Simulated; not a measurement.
Reaction (formal exchange of groups at the Al–S bond): `C[S][Al]([OH])[SiH3]` + difluoromethane → `[OH][Al]([F])[SiH3]` + `CSCF`

Isolated molecules relaxed with PBE0-D4/def2-TZVP; ΔE leaves out vibrations. CBS: MP2 limit from def2 TZ/QZ plus the TZ coupled-cluster correction, frozen cores. This one scheme is used for every species. DFT in def2-TZVPP. B3LYP here is the variant with VWN-RPA as its local correlation; programs differ in this. Each species was taken in one conformer, which may not be the lowest.

`C[S][Al]([OH])[SiH3]`:

Z-matrix (Å, degrees):
```
C
S 1 1.822
H 1 1.090 2 112.2
H 1 1.089 2 108.4 3 -119.9
H 1 1.089 2 109.2 3 121.0
Al 2 2.178 1 101.8 3 -8.1
Si 6 2.444 2 122.4 1 0.9
O 6 1.694 2 119.1 1 -179.0
H 7 1.491 6 111.2 2 51.6
H 7 1.491 6 110.8 2 -67.0
H 7 1.488 6 111.7 2 172.4
H 8 0.956 6 124.8 2 0.6
```

`FCF`:

Cartesian coordinates in Å:
```
F 1.122 -0.395 0.548
C -0.006 0.017 -0.072
F -1.003 0.072 0.839
H 0.159 1.020 -0.474
H -0.272 -0.714 -0.841
```

`[OH][Al]([F])[SiH3]`:

```xyz
8

O     1.461    1.052   -1.270
Al   -0.086    0.725   -0.686
F    -1.373    1.578   -1.274
Si   -0.379   -0.989    1.014
H     1.675    1.709   -1.932
H     0.225   -2.273    0.564
H     0.297   -0.581    2.276
H    -1.819   -1.222    1.308
```

`CSCF`:

Cartesian coordinates in Å:
```
C -0.210 -0.206 -1.343
S 0.044 -1.178 0.150
C 0.162 0.129 1.348
F 1.339 0.845 1.258
H -1.131 0.376 -1.279
H 0.639 0.451 -1.526
H -0.296 -0.912 -2.170
H 0.116 -0.340 2.334
H -0.663 0.837 1.229
```

Q: Is it downhill or uphill in electronic energy at CCSD(T)/CBS, and by how much? (Best estimate.)

A: The calculation gave: Downhill: ΔE = -102.8 kJ/mol.

Q: What do these levels give: r2SCAN-D4, PBE0-D4, B3LYP-D4, B3LYP, HF/def2-TZVPP, CCSD/CBS(def2)? (An estimate is asked.)

A: The calculation gave: r2SCAN-D4 -95.4, PBE0-D4 -89.0, B3LYP-D4 -98.3, B3LYP -103.2, HF/def2-TZVPP -92.0, CCSD/CBS(def2) -104.1 kJ/mol.

Largest T1 diagnostic among the species: 0.013.

In def2-TZVPP, CCSD(T) changes the Hartree–Fock value by −4.5 kJ/mol (the triples alone add +1.3 kJ/mol) and MP2 changes it by −11.1 kJ/mol. The D4 term adds +4.9 kJ/mol with B3LYP and +3.1 kJ/mol with PBE0; it sums over pairs of atoms, weighted by their polarisabilities, and B3LYP, whose exchange is more repulsive, gets the larger term.

Wall-clock times of runs on species here (5 to 12 atoms): PBE0-D4/def2-TZVPP single point (4 runs), 0.45 to 3.9 s each on 2 to 4 threads; B3LYP-D4/def2-TZVPP single point (4 runs), 0.65 to 6 s each on 2 to 4 threads; r2SCAN-D4/def2-TZVPP single point (4 runs), 0.9 to 6.5 s each on 2 to 4 threads; PBE0-D4/def2-TZVP relaxation (4 runs), 2.4 to 29 s each on 2 to 4 threads; CCSD(T)/def2-TZVPP single point (4 runs), 2.5 s to 3.1 min each on 2 to 4 threads; PBE0-D4/def2-TZVP vibrational analysis (3 runs), 7 s to 2.3 min each on 2 threads. They ran on Arm Neoverse V1 or Arm Neoverse V2 (where recorded). Some hosts were shared with other jobs. The program was a development build.
